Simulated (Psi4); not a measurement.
H2Al2F4O2, singlet, geometry from GFN2-xTB (such geometries of metal compounds can be far from the true shape).

Psi4 was given this input:
```
memory 2 GB

molecule mol {
0 1
  Al    1.321330    0.151551   -0.004336
  Al   -1.321330   -0.151551    0.004336
  O    -0.139225    1.213896    0.001075
  H    -0.248175    2.163820    0.001916
  F     2.102528    0.239878    1.431257
  F     2.092924    0.241323   -1.445024
  O     0.139225   -1.213896   -0.001075
  H     0.248175   -2.163820   -0.001916
  F    -2.092924   -0.241323    1.445024
  F    -2.102528   -0.239878   -1.431257
}

set basis sto-3g
set reference uhf
set stability_analysis follow
set scf_type pk

energy('scf')
print_variables()
```

Problem. Give the dipole moment at the level HF/STO-3G (Psi4).

Solution. 0.00 D

Problem. What is the computed total energy (HF/STO-3G)?

Solution. -1019.4375 Eh

Problem. What number of basis functions does HF/STO-3G give?

Solution. 50

Problem. Give the nuclear repulsion energy at the level HF/STO-3G.

Solution. 595.1883 Eh
